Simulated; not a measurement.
Problem. The mean radii <r> (bohr) of the occupied orbitals of an atom or ion are listed with their occupations. All-electron calculation, scalar-relativistic Kohn-Sham, r2SCAN, spin-polarised, spherical densities, finite nucleus; meta-GGA in the generalised Kohn-Sham scheme; Fermi nuclear charge, rms radius of each element as measured or else 0.836 A^(1/3) + 0.57 fm. Program: a radial shooting solver on a logarithmic mesh with Libxc functionals.

| orbital | occ. | <r> |
|---|---|---|
| 1s | 2 | 0.01301 |
| 2s | 2 | 0.05452 |
| 2p | 6 | 0.05124 |
| 3s | 2 | 0.1389 |
| 3p | 6 | 0.1430 |
| 3d | 10 | 0.1298 |
| 4s | 2 | 0.2777 |
| 4p | 6 | 0.2912 |

Name the element and its charge. Open shells, if any, are filled with parallel spins first.

Solution. Z = 95, americium, charge +59: Am59+ in [Kr]. The 1s radius gives Z: for a bare nucleus <r> = (2 gamma + 1)/(2Z) with gamma = sqrt(1 - (Z/c)^2), 0.01285 bohr for Z = 95, and screening makes it slightly larger (0.01301 here). The occupations add up to 36, and the charge is Z minus that.

Time and hardware: the calculation behind this needed 0.18 s on one thread (processor not recorded).
